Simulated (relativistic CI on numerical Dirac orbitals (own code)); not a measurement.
Computed by Dirac-Coulomb-Breit CI, orbitals from a KLI potential per configuration, QED by a radiative potential, unscaled Slater integrals (own radial code, finite nucleus).

Configuration list (outside the closed core [Ne]): 3s2 3p6 3d2, 3s2 3p5 3d3, 3s 3p6 3d3, 3s2 3p6 3d 4s, 3s2 3p6 3d 4p, 3s2 3p6 3d 4d, 3s2 3p5 3d2 4s, 3s2 3p6 3d 4f, 3s2 3p5 3d2 4p, 3s2 3p6 4s2, 3s2 3p5 3d2 4d, 3s2 3p6 4s 4p, 3s 3p6 3d2 4s, 3s2 3p6 3d 5s, 3s2 3p6 3d 5p, 3s 3p6 3d2 4p, 3s2 3p6 4p 4d, 3s2 3p6 3d 5d, 3s2 3p6 3d 5f, 3s2 3p6 3d 5g, 3s 3p6 3d 4s 4p, 3p6 3d4, 3p5 3d5, 3p5 3d4 4s, 3p6 3d3 4s, 3p5 3d3 4s2, 3s2 3p6 4s 4d, 3s2 3p5 4s2 4d, 3s2 3p6 4p2, 3s2 3p5 4s 4p2, 3s 3p6 3d 4s2, 3s 3p6 4s2 4p, 3s 3p6 4s2 4d. Double excitations out of closed p, d and f shells are left out; levels of such configurations are missing from the list, as are those of other unlisted configurations, and high levels can miss mixing partners. These lack a partner that the ground configuration has and come out too high: 3s2 3p5 3d2 4p, 3s2 3p5 3d2 4d.

At this charge energies of transitions that change n are usually good to better than 1 %, and those within a shell (Δn = 0) to a few per cent.

Outline of the computed level scheme of Es LXXX. Lowest level of each configuration: 3s2 3p6 3d2 3F_2 at 0.000 eV; 3s2 3p5 3d3 3D°_2 at 404.990 eV.

Some strong electric-dipole decays among the lowest 45 levels: 3s2 3p5 3d3 3D°_1 → 3s2 3p6 3d2 3P_0 (4.6e+12 s⁻¹); 3s2 3p5 3d3 3D°_1 → 3s2 3p6 3d2 3F_2 (4.3e+12 s⁻¹); 3s2 3p5 3d3 3F°_2 → 3s2 3p6 3d2 3F_2 (4.2e+12 s⁻¹); 3s2 3p5 3d3 3G°_3 → 3s2 3p6 3d2 3F_2 (4.0e+12 s⁻¹); 3s2 3p5 3d3 3D°_3 → 3s2 3p6 3d2 3F_2 (8.4e+11 s⁻¹); 3s2 3p5 3d3 3P°_2 → 3s2 3p6 3d2 3F_2 (5.9e+11 s⁻¹); 3s2 3p5 3d3 3D°_1 → 3s2 3p6 3d2 3F_2 (5.4e+11 s⁻¹); 3s2 3p5 3d3 3D°_2 → 3s2 3p6 3d2 3P_1 (2.6e+11 s⁻¹).

LS names give the leading component of a level, which can be under half, so a name can repeat, a term be missing and a line seem to break the LS rules.

The calculation behind this needed 4.9 s (wall time) on one thread of Intel Xeon Platinum 8259CL (Skylake/Cascade Lake). The host was shared, so the time is rough.
